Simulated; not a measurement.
Compare A (`C[SiH](N)[SeH]`) with its isomer B (`C[Se][SiH2]N`).

Computed with an electronic-structure code on PBE0-D4/def2-TZVP structures; ΔE is electronic, products minus reactants. CBS: MP2 limit from def2 TZ/QZ plus the TZ coupled-cluster correction, frozen cores. DFT in def2-TZVPP. B3LYP here is the variant with VWN-RPA as its local correlation; programs differ in this. For Se outer-core shells are correlated without core-valence functions, which leaves a few kJ/mol of doubt a bond. Scalar relativity is left out up to krypton. Each species was taken in one conformer, which may not be the lowest.

(1) Which isomer does CCSD(T)/CBS put lower? Give the gap. (An estimate is asked.)

(2) Give E(B) − E(A) in kcal/mol with B3LYP, CCSD/def2-TZVPP, ωB97M-V, B3LYP-D4, PBE0-D4, MP2/def2-TZVPP, CCSD(T)/def2-TZVPP. (Best estimate.)

Largest T1 diagnostic: 0.010.

Results:

(1) Computed: A, by 12.8 kcal/mol.

(2) Computed: B3LYP 12.1, CCSD/def2-TZVPP 12.7, ωB97M-V 13.3, B3LYP-D4 12.3, PBE0-D4 12.9, MP2/def2-TZVPP 12.4, CCSD(T)/def2-TZVPP 12.4. None reverses the order clearly.

From PBE to PBE0 (25 % exact exchange), in def2-TZVPP and without D4, E(B) − E(A) moves by +0.8 kcal/mol.

Wall times of runs on species here (11 atoms): PBE0-D4/def2-TZVPP single point (2 runs), 2.6 to 3.1 s each; B97M-V/def2-TZVPP single point, 9 s; PBE0-D4/def2-TZVP relaxation (2 runs), 31 to 32 s each; CCSD(T)/def2-TZVPP single point (2 runs), 2.4 to 2.7 min each. They ran on 4 threads of Arm Neoverse V2. The hosts were shared, and the program was a development build.
